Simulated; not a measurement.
Program: an electronic-structure code. Geometries: PBE0-D4/def2-TZVP. ΔE: electronic, gas phase. CBS: MP2 limit from def2 TZ/QZ plus the TZ coupled-cluster correction, frozen cores. This one scheme is used for every species. DFT in def2-TZVPP. HSE06 is defined as in plane-wave codes. Each species was taken in one conformer, which may not be the lowest.

Reaction (ligand exchange at a B–C bond): `CB(C)O` + NH₃ → `CB(N)O` + CH₄

```csv
level,ΔE (kcal/mol),difference from CCSD(T)/CBS
B97M-V,-25.8,-0.1
HSE06-D4,-26.0,-0.3
ωB97M-V,-26.2,-0.5
B2PLYP,-26.9,-1.2
BLYP,-26.7,-1.0
MP2/def2-SVP,-28.9,-3.2
CCSD/def2-SVP,-28.5,-2.8
CCSD/def2-TZVPP,-26.1,-0.4
SCS-MP2/def2-QZVPP,-26.4,-0.7
MP2/CBS(def2),-26.2,-0.5
CCSD(T)/CBS,-25.7,0
```

Largest T1 diagnostic among the species: 0.011.

At CCSD(T), def2-SVP lies −2.7 kcal/mol from the extrapolated value and def2-TZVPP −0.2 kcal/mol. In def2-TZVPP, CCSD(T) changes the Hartree–Fock value by +2.1 kcal/mol (the triples alone add +0.2 kcal/mol) and MP2 changes it by +1.7 kcal/mol. Leaving LDA and LC-ωPBE aside and taking each functional with its dispersion term where it has one, the values, not all of them listed here, spread over 2.3 kcal/mol, from BHLYP-D4 to revPBE-D4. LDA lies −1.3 kcal/mol from PBE without D4.

CCSD(T)/CBS has its own doubt, a few kJ/mol and more with outer-core shells, so smaller differences from it don't rank the levels.

Wall-clock times of runs on species here (4 to 11 atoms): revPBE-D4/def2-TZVPP single point (4 runs), 0.25 to 4.1 s each; PBE0-D4/def2-TZVP vibrational analysis (4 runs), 1.7 s to 3.3 min each. They ran on 2 threads of AMD EPYC 7R13 (where recorded). Some hosts were shared with other jobs. The program was a development build.
